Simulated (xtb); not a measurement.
HB, charge +1, doublet, geometry from GFN2-xTB (a state made from the parent by changing its charge; the spin is typed, not shown lowest).

The xtb input:
```
$ xtb mol.xyz --gfn 2 --chrg 1 --uhf 1 --alpb dmso --json

# file mol.xyz
2

B     -0.00000000    -0.00000000    -0.19907760
H      0.00000000     0.00000000     0.99538801
```

Q: Estimate the total energy that GFN2-xTB with ALPB(dmso) run with xtb returns for this input.

A: -1.0838 Eh

Q: Estimate the partial charges in atom order that GFN2-xTB with ALPB(dmso) returns for this input.

A: B1 0.67, H2 0.33
